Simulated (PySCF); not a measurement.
A PySCF script (with the pyscf-properties extension) for the NMR shieldings of `InChI=1S/C5H3BrF3N3/c1-2-3(6)4(5(7,8)9)11-12-10-2/h1H3`, on a GFN2-xTB geometry:

```python
import basis_set_exchange as bse
import numpy as np
from pyscf import gto, dft
from pyscf.prop import nmr

atoms = """
C    -2.550760   -0.239947    0.244820
C    -1.188098    0.337691    0.250782
N    -1.043789    1.602931    0.623070
N     0.103747    2.179850    0.656912
N     1.184424    1.572397    0.333558
C     1.154127    0.302713   -0.054378
C     2.482824   -0.327562   -0.413634
F     3.499479    0.514005   -0.279884
F     2.487247   -0.762338   -1.683287
F     2.739758   -1.393071    0.361031
C    -0.045081   -0.397743   -0.120389
Br   -0.164955   -2.203894   -0.662788
H    -3.264209    0.511879    0.567445
H    -2.805339   -0.587667   -0.756057
H    -2.593790   -1.101255    0.910886
"""
names = dict.fromkeys(["C", "N", "F", "Br", "H"], "pcSseg-1")
basis = {el: gto.basis.parse(bse.get_basis(n, elements=[el], fmt="nwchem")) for el, n in names.items()}
mol = gto.M(atom=atoms, basis=basis, charge=0, verbose=0)
mf = dft.RKS(mol, xc="PBE0")
mf.grids.level = 2
mf.grids.alignment = dft.numint.BLKSIZE   # the property module wants whole blocks of grid points
mf.conv_tol = 1e-9
mf.kernel()

calc = nmr.RKS(mf)   # GIAO
C = mf.mo_coeff
Co = C[:, mf.mo_occ > 0]
resp = mf.gen_response(singlet=True, hermi=2)
def vind(x):   # induced exchange potential for any number of trial vectors
    d = np.einsum("pi,xij,qj->xpq", C, 2 * x.reshape(-1, C.shape[1], Co.shape[1]), Co, optimize=True)
    return np.einsum("xpq,pi,qj->xij", resp(d - d.transpose(0, 2, 1)), C, Co, optimize=True).ravel()
mo1, _ = nmr.rhf.solve_mo1(calc, with_cphf=vind)
sigma = calc.kernel(mo1)
for i, s in enumerate(sigma):   # ppm
    w = np.linalg.eigvalsh((s + s.T) / 2)
    print("%2d %-2s iso %8.1f  s11 %8.1f  s22 %8.1f  s33 %8.1f" % (i, mol.atom_pure_symbol(i), w.mean(), *w))
```

Problem. Give the expected output.

Solution. 
```
 0 C  iso    161.4  s11    147.9  s22    153.1  s33    183.2
 1 C  iso     19.5  s11    -97.0  s22      6.8  s33    148.5
 2 N  iso   -172.3  s11   -501.0  s22   -214.7  s33    198.7
 3 N  iso   -247.6  s11   -719.4  s22   -221.6  s33    198.3
 4 N  iso   -151.2  s11   -476.5  s22   -197.8  s33    220.8
 5 C  iso     33.4  s11    -83.2  s22     45.7  s33    137.6
 6 C  iso     56.2  s11     42.9  s22     55.1  s33     70.5
 7 F  iso    264.7  s11    188.3  s22    272.6  s33    333.3
 8 F  iso    246.0  s11    170.5  s22    237.5  s33    330.0
 9 F  iso    245.9  s11    170.4  s22    237.3  s33    330.0
10 C  iso     35.9  s11    -41.2  s22     16.9  s33    131.9
11 Br iso   2061.7  s11   1681.3  s22   1925.0  s33   2578.8
12 H  iso     28.3  s11     23.4  s22     25.8  s33     35.9
13 H  iso     28.7  s11     23.3  s22     29.6  s33     33.1
14 H  iso     28.7  s11     23.3  s22     29.6  s33     33.1
```

These numbers come from an equivalent density-fitted implementation of the same equations, which agrees with the script to about 0.01 ppm for H and up to a few tenths of a ppm for heavy atoms, so last digits may differ.

Relativistic effects, spin–orbit coupling among them, are left out; they matter for Br and for the light atoms bonded to it.

Size and cost of the density-fitted run: 243 basis functions, 81 s wall time on 1 thread of an Intel Xeon Platinum 8259CL, shared host; peak memory 1.1 GiB.
